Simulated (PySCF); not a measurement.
An unknown is described by computed data only.

Formula: C5H9NSi.

| Property | Result |
| --- | --- |
| UV, first state | lowest singlet excitation: 6.33 eV (196 nm, f = 0.256) [TDDFT B3LYP/def2-SVPD] |
| 13C NMR | chemical shifts (computed TMS as zero) by class: 142.4 (1 C), 126.1 (1 C), 121.7 (1 C), 22.8 (1 C), 19.1 (1 C) ppm [GIAO PBE0/pcSseg-1] |
| Polarisability | 93.8 au [B3LYP/def2-SVPD] |
| Rotational structure | rotational constants A, B, C: 9.300, 0.686, 0.662 GHz [GFN2-xTB] |
| Dipole | 4.01 D [B3LYP/def2-SVPD] |
| 1H NMR | chemical shifts (computed TMS as zero) by class: 5.98 (1 H), 5.64 (1 H), 3.84 (3 H), 2.87 (2 H), 1.84 (2 H) ppm [GIAO PBE0/pcSseg-1] |

Gas-phase values; electronic properties from PySCF, density fitting. Levels stand in brackets. The structure is a single GFN2-xTB conformer in the gas phase; no vibrational or solvent corrections. NMR classes are plain means over equivalent atoms (diastereotopic ones count apart unless rotation or inversion swaps them), as if these changed places fast.

**Question.** Give a SMILES that accounts for the data.

**Answer.** Numbering: `[N:1]#[C:2][CH2:3]/[CH:4]=[CH:5]/[CH2:6][SiH3:7]`. Its formula, C5H9NSi, gives 3 degrees of unsaturation: 0 rings and 3 π bonds in the structure found. 5 carbons fall into 5 classes; from least to most shielded: alkene CH carbon [C5] (142.4 ppm), alkene CH carbon [C4] (126.1 ppm), nitrile carbon [C2] (121.7 ppm), sp3 carbon next to a nitrile [C3] (22.8 ppm), sp3 carbon bound to silicon [C6] (19.1 ppm). Hydrogen classes from least to most shielded: 1 H on an alkene CH carbon, C5 (5.98 ppm), 1 H on an alkene CH carbon, C4 (5.64 ppm), 3 H on an SiH3 silicon, Si7 (3.84 ppm), 2 H on an sp3 carbon next to a nitrile, C3 (2.87 ppm), 2 H on an sp3 carbon bound to silicon, C6 (1.84 ppm). The optimised geometry has point group C1 and is an asymmetric top. Structure: `C(/CC#N)=C\C[SiH3]`. Computed isomers that give other values at the same levels: `C#C[Si@@H]1CCCN1` (13C chemical shifts (computed TMS as zero) by class: 100.4 (1 C), 91.6 (1 C), 50.3 (1 C), 28.8 (1 C), 14.4 (1 C) ppm); `C=C(C#N)CC[SiH3]` (13C chemical shifts (computed TMS as zero) by class: 136.8 (1 C), 135.0 (1 C), 123.6 (1 C), 38.3 (1 C), 13.2 (1 C) ppm); `C=C[Si@H](N)C1C=C1` (13C chemical shifts (computed TMS as zero) by class: 144.1 (1 C), 141.3 (1 C), 119.9 (1 C), 117.6 (1 C), 7.0 (1 C) ppm). The assignments are read from this structure; whether some other isomer fits the data as well wasn't checked.

The values belong to the conformer `[N:1]#[C:2][CH2:3]/[CH:4]=[CH:5]/[CH2:6][SiH3:7]`: C2–C3–C4–C5 113°, C4–C5–C6–Si7 -108°.

Wall time of the runs with 16 atoms in the input: TDDFT B3LYP/def2-SVPD, 19 s; PBE0/pcSseg-1 NMR shielding (4 runs), 17 to 70 s each. They ran on one thread of various AMD EPYC, Arm Neoverse and Intel Xeon processors (where recorded). The times give a sense of scale, and aren't a controlled comparison. Some hosts were shared with other jobs, which can slow a run.
